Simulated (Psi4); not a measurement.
The Psi4 input:
```
memory 2 GB

molecule {
1 1
  C    -0.04046149    0.72612472   -0.44062276
  O     0.13213903    0.00998327    0.79933407
  C    -0.00392786   -0.73449555   -0.42841980
  H     0.84763084    1.27754798   -0.73314511
  H    -0.97631255    1.25796217   -0.56708935
  H    -0.91196936   -1.31448875   -0.54559744
  H     0.91074188   -1.24564105   -0.71206477
  H    -0.66086697   -0.00502153    1.37747944
}

set basis 3-21g

energy('scf')
print_variables()
```

**Question.** What number of basis functions does Psi4 1.11 with HF/3-21G give?

**Answer.** 37

**Question.** What is the computed total energy (HF/3-21G)?

**Answer.** -152.310912 Ha

**Question.** What is the computed nuclear repulsion energy (HF/3-21G)?

**Answer.** 83.1891 Eh
